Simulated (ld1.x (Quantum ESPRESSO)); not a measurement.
**Ra: TM semilocal pseudisation with PBE, scalar-relativistic reference atom.**

ld1.x (Quantum ESPRESSO) 7.5 input, shortened:

```
&input
   title='Ra', zed=88., rel=1, dft='PBE', iswitch=3,
   config='[Rn] 6d0 7s2 7p0'
 /
 &inputp
   pseudotype=1, tm=.true., lloc=1,
   nlcc=.false.
 /
3
7S  1  0   2.00   0.00  3.45  3.45  0.0
6D  3  2   0.00   0.00  4.20  4.20  0.0
6P  2  1   6.00   0.00  2.40  2.40  0.0
 &test
   configts(1)='6p6 6d0 7s2 7p0'
 /
```

What the tests gave:

- Cutoffs needed: 21 Ry and 35 Ry (the cutoffs (Ry, on a coarse ladder) from which the occupation-weighted sum of valence levels, in a spherical-Bessel basis at the reference potential, stays within 10 and 1 mRy of its value at 400 Ry)
- Ghost test: no extra level below or beside the all-electron valence levels (s, d, p tested); the semilocal form is local in each channel, so this says nothing of the separable form that plane-wave codes build from it (spherical-Bessel basis up to 400 Ry, 20 bohr box)
- Configuration tests: 2 of 7 tests not solved or not reliable; not counted: 6p6 6d0 7s1 7p1 (pseudo-atom not self-consistent, printed error -21.0 eV); 6p6 6d0 7s0 7p2 (solver errors, printed error -6.6 eV)

Generation and tests took about 2.5 s on one core of a shared server CPU.
